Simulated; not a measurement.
Species: At3+. Configuration: [Hg] 6p1.5 6d0.5 (fractional occupations, a model configuration). Calculated with a radial shooting solver on a logarithmic mesh with Libxc functionals: scalar-relativistic Kohn-Sham, PBE, spin-polarised, spherical densities, point nucleus; open shells are filled with parallel spins first (spin-orbit coupling, left out, can overturn this in heavy ions).

Local quantities along the radius. ELF = 1/(1 + alpha^2) is the electron localisation function; alpha = (tau - tau_W)/tau_unif compares the Pauli kinetic energy density with that of the uniform gas (summed over spins). tau is taken from the large components.

```
   r/bohr * ELF (the largest magnitude, 1, reaches the edge; | marks zero)
0.0008092 |                                                      *
 0.001097 |                                                      *
 0.001498 |                                                      *
 0.002047 |                                                      *
 0.002774 |                                                      *
  0.00379 |                                                      *
 0.005177 |                                                      *
 0.007073 |                                                     *
 0.009585 |                                                  *
   0.0131 |                                       *
  0.01789 |                      *
  0.02425 |                  *
  0.03312 |                               *
  0.04525 |                                        *
  0.06133 |                                *
  0.08378 |                  *
   0.1145 |                               *
   0.1564 |                                     *
   0.2119 |                 *
   0.2895 |                             *
   0.3955 |                                      *
   0.5361 |                    *
   0.7323 |                         *
        1 |                                   *
    1.356 |                        *
    1.852 |                    *
    2.531 |                       *
    3.457 |      *
    4.686 |*
    6.401 *
    8.745 *
```

On this mesh the ELF has minima near r = 0.021, 0.084, 0.21, 0.63, 1.6 bohr, which separate the shells, and maxima near 0.045 (0.74), 0.13 (0.70), 0.40 (0.71), 1.0 (0.66), 2.2 (0.45).

Cost: the run behind this took 0.47 s on one thread (processor not recorded).
